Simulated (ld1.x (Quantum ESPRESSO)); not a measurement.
## Scattering properties, PAW potential for Am (Z = 95)

- Element: americium (Am)
- Generator: ld1.x (Quantum ESPRESSO) 7.5
- Type: PAW
- Functional: PBE
- Relativity: non-relativistic
- Frozen core: [Xe] 4f14
- Valence charge: 27
- Reference configuration: 5d10 5f7 6s2 6p6 6d0 7s1.75 7p0.25
- Partial waves: 6s (bound): rcut 2.10, rcutus 2.55 bohr; 7s (bound): rcut 2.10, rcutus 2.55 bohr; 6p (bound): rcut 2.85, rcutus 3.25 bohr; 7p (bound): rcut 2.85, rcutus 3.25 bohr; 5d (bound): rcut 1.20, rcutus 1.65 bohr; 6d (bound, empty): rcut 1.20, rcutus 1.65 bohr; 5f (bound): rcut 0.90, rcutus 1.20 bohr; 5f channel at 2.95 Ry: rcut 0.90, rcutus 1.20 bohr
- Local potential: all-electron potential smoothed inside 1.20 bohr (lloc = -1)
- Core correction: a·sin(br)/r model core, default radius (ld1.x builds one for every PAW set, though the input has nlcc=.false.)
- Augmentation charge: BESSEL, radius 0.95 bohr

The phase is arctan(r·u′/u) with u = r·R(r), unwrapped; energies in Ry, scanned from -11 to 5 Ry. A pole is an energy at which the radial function vanishes at the test radius. The pseudo phase is shifted by a multiple of π to meet the all-electron one at the reference energy, and phase errors are pseudo minus all-electron; the curves can meet again beyond the range given. Levels narrower than the energy grid can be missing from the lists of poles. Where the grid stepped over a known ghost or core level, its pole and its step of π were put in at the level’s energy. n/a: not evaluated, since a narrow level or a reset projector energy made the automatic matching unsafe.

```json
{"channel": "s", "radius (bohr)": "3.54", "reference energy (Ry)": "-0.25", "poles, all-electron": "-2.62, 1.69", "poles, pseudo": "-2.67, -2.62, 1.72", "unbroken range about the reference energy with phases within 0.05 rad": "-2.6 to 3.6", "phase error 1 Ry above the reference energy (rad)": "+0.002"}
{"channel": "p", "radius (bohr)": "3.54", "reference energy (Ry)": "-0.11", "poles, all-electron": "-1.51, 2.51", "poles, pseudo": "-1.50, 3.91", "unbroken range about the reference energy with phases within 0.05 rad": "-1.6 to 0.2", "phase error 1 Ry above the reference energy (rad)": "+0.362"}
{"channel": "d", "radius (bohr)": "3.54", "reference energy (Ry)": "-0.21", "poles, all-electron": "0.26, 4.22", "poles, pseudo": "0.26, 4.14", "unbroken range about the reference energy with phases within 0.05 rad": "the whole range", "phase error 1 Ry above the reference energy (rad)": "-0.001"}
{"channel": "f", "radius (bohr)": "3.54", "reference energy (Ry)": "-0.70", "poles, all-electron": "2.46", "poles, pseudo": "2.46", "unbroken range about the reference energy with phases within 0.05 rad": "n/a", "phase error 1 Ry above the reference energy (rad)": "n/a"}
```

Note: ghost state, extra bound levels that the all-electron valence spectrum of the same l lacks: s at -36.4 eV (p not tested). A true bound ghost makes a file unfit for plane-wave use. Its overlap operator is not positive definite in a basis up to 400 Ry (lowest eigenvalue p -0.82), so the file is unfit for use: the generalised eigenproblem breaks down once the basis is large enough, and its test numbers describe a broken file.

Phases in the f channel:

```tsv
E (Ry)	all-electron	pseudo
-11.00	1.487	1.487
-10.76	1.486	1.486
-10.52	1.485	1.485
-10.28	1.484	1.484
-10.04	1.483	1.483
-9.80	1.482	1.482
-9.56	1.481	1.481
-9.32	1.480	1.480
-9.08	1.479	1.479
-8.84	1.478	1.478
-8.60	1.477	1.477
-8.36	1.475	1.475
-8.12	1.474	1.474
-7.88	1.473	1.473
-7.64	1.471	1.471
-7.40	1.470	1.470
-7.16	1.468	1.468
-6.92	1.466	1.466
-6.68	1.465	1.465
-6.44	1.463	1.463
-6.20	1.461	1.461
-5.96	1.459	1.459
-5.72	1.457	1.457
-5.48	1.454	1.454
-5.24	1.452	1.452
-5.00	1.449	1.449
-4.76	1.446	1.446
-4.52	1.443	1.443
-4.28	1.440	1.440
-4.04	1.437	1.437
-3.80	1.433	1.433
-3.56	1.429	1.429
-3.32	1.424	1.424
-3.08	1.419	1.419
-2.84	1.414	1.414
-2.60	1.407	1.407
-2.36	1.400	1.400
-2.12	1.392	1.392
-1.88	1.383	1.383
-1.64	1.372	1.372
-1.40	1.357	1.357
-1.16	1.338	1.338
-0.92	1.302	1.302
-0.68	-1.603	-1.603
-0.44	-1.821	-1.821
-0.20	-1.870	-1.870
0.04	-1.925	-1.925
0.28	-2.006	-2.006
0.52	-2.147	-2.147
0.76	-2.445	-2.445
1.00	-3.151	-3.151
1.24	-3.965	-3.965
1.48	-4.337	-4.337
1.72	-4.505	-4.505
1.96	-4.599	-4.599
2.20	-4.661	-4.661
2.44	-4.709	-4.709
2.68	-4.749	-4.749
2.92	-4.787	-4.787
3.16	-4.827	-4.827
3.40	-4.874	-4.874
3.64	-4.939	-4.939
3.88	-5.043	-5.043
4.12	-5.254	-5.253
4.36	-5.842	-5.841
4.60	-6.914	-6.913
4.84	-7.393	-7.392
```

The phases are scanned on a grid, which can step over a narrow ghost, so a range of agreement may be shorter than given.

The calculation behind this took 4.2 s (wall time) on one thread (processor not recorded).
